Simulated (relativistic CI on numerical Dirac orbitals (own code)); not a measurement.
# Pa³⁺: M4,5 absorption edge

Computed with this model: Dirac-Coulomb-Breit CI, separate exchange-only KLI orbitals for each configuration, QED by a radiative potential, valence Slater integrals scaled by 0.9, multiplet model of core-to-valence dipole absorption; configurations [Rn] 5f2 → [Ar] 3d9 4s2 4p6 4d10 4f14 5s2 5p6 5d10 5f3 6s2 6p6; 300 K; Lorentzian 4.5 eV and Gaussian 0.5 eV FWHM. Energies are those of the free ion, without screening or charge transfer. The branching ratio is the share of the lower-energy edge in the whole absorption, uncertain by about 0.02 where the edges overlap. S is read from ⟨S²⟩ = S(S + 1).

free ion: ground-state S = 0.94, centroid 3494.09 eV, branching ratio 0.692. Peaks (eV, height): 3443.0 (100), 3608.5 (40).

The statistical ratio of this edge is 3/5 = 0.600. Values above it arise where the holes sit mainly in the j = l + 1/2 valence subshell or the ground state has high spin; values below it where core-valence Coulomb terms move weight to the upper edge, as in nearly empty shells. At deep edges of heavy elements the radial integrals of the two core levels differ, which raises the baseline.

Strongest unbroadened transitions for free ion:

```
Energy (eV)  Relative strength
    3442.67               21.1
    3442.83               22.5
    3442.88               14.0
    3443.10               55.1
    3443.38               24.2
    3443.45              100.0
    3443.51               33.1
    3443.79               14.9
    3443.85               13.0
    3444.20                8.8
    3607.01               19.3
    3607.48               22.6
    3607.73               26.6
    3608.47               16.4
    3608.55                9.6
    3608.90               18.4
    3609.29               14.1
    3609.67               11.5
```
